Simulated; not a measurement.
Series: M@E16 Frank-Kasper cages with 68 valence electrons. Gas-phase values, no solvent. Each species was relaxed from one start; no search for lower structures was made at this level. Multiplicities of some members were assumed. In the def2 sets, heavy atoms carry core potentials.

The HOMO–LUMO gap from two functionals at the same geometries (PBE-D3(BJ)/def2-SVP), both: PBE-D3(BJ)/def2-SVPD and PBE0-D3(BJ)/def2-SVPD.

```tsv
species	PBE-D3(BJ)/def2-SVPD (eV)	PBE0-D3(BJ)/def2-SVPD (eV)
Ti@Si16 (Ti@Si16)	2.37	3.72
Zr@Si16 (Zr@Si16)	2.34	3.61
Hf@Si16 (Hf@Si16)	2.32	3.56
Nb@Si16+ (Nb@Si16+)	2.53	3.75
Ta@Si16+	2.52	3.75
Hf@Ge16 (Hf@Ge16)	2.04	3.31
```

Over these rows, drawn at random from the members with no instability flagged (it was tested for open shells, ions and some series alone), PBE minus PBE0-D3(BJ): mean -1.26 eV, from -1.35 eV to -1.22 eV.
